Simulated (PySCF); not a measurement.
Two species compared at the same levels of theory.

First species: C9H8P2.
SMILES: `C#Cc1pcc(C=C)c(C)p1`

Second species: C3H11NO2Si2.
SMILES: `COC[SiH2]N([SiH3])C=O`

Levels: PBE0/pcSseg-1 for dipole moment, HOMO energy, LUMO energy and HOMO–LUMO gap; GFN2-xTB for rotational constant A and rotational constant C. Geometries: GFN2-xTB. All species are isolated and taken at one optimised geometry, non-relativistic unless stated; the electronic structure was computed with PySCF and density fitting.

The conformers computed, where there is a choice (atom-mapped SMILES and torsion angles):
- `[CH:1]#[C:2][c:3]1[p:4][cH:5][c:6]([CH:7]=[CH2:8])[c:9]([CH3:10])[p:11]1`: C5–C6–C7–C8 46°
- `[CH3:1][O:2][CH2:3][SiH2:4][N:5]([SiH3:6])[CH:7]=[O:8]`: C1–O2–C3–Si4 -176°, O2–C3–Si4–N5 -175°, C3–Si4–N5–Si6 5°, Si4–N5–C7–O8 0°

```csv
property,column X,column Y
dipole moment,2.61 D,4.35 D
HOMO energy,-6.82 eV,-7.53 eV
LUMO energy,-2.33 eV,0.05 eV
HOMO–LUMO gap,4.49 eV,7.58 eV
rotational constant A,1.617 GHz,2.243 GHz
rotational constant C,0.444 GHz,0.582 GHz
```

(1) Which column belongs to which species?

(2) How does each property change from the first species to the second?

Answers

(1) Column X is the first species and column Y the second. The first has 19 atoms and 92 electrons, the second 19 and 80.

(2) dipole moment +1.74 D; HOMO energy -0.71 eV; LUMO energy +2.38 eV; HOMO–LUMO gap +3.09 eV; rotational constant A +0.626 GHz; rotational constant C +0.138 GHz.

On the first: In atomic units the dipole is 1.03 e·bohr (1 au = 2.5417 D).

On the second: The dipole equals about 14.5 × 10⁻³⁰ C·m (1 D = 3.33564 × 10⁻³⁰ C·m).

Time and hardware: of two timed runs behind this (PBE0/pcSseg-1 NMR shielding; inputs of 19 atoms), the shorter took 81 s of wall time and the longer 86 s, on one thread of Arm Neoverse N1 or Arm Neoverse V1. The hosts were shared with other jobs, which can slow a run.
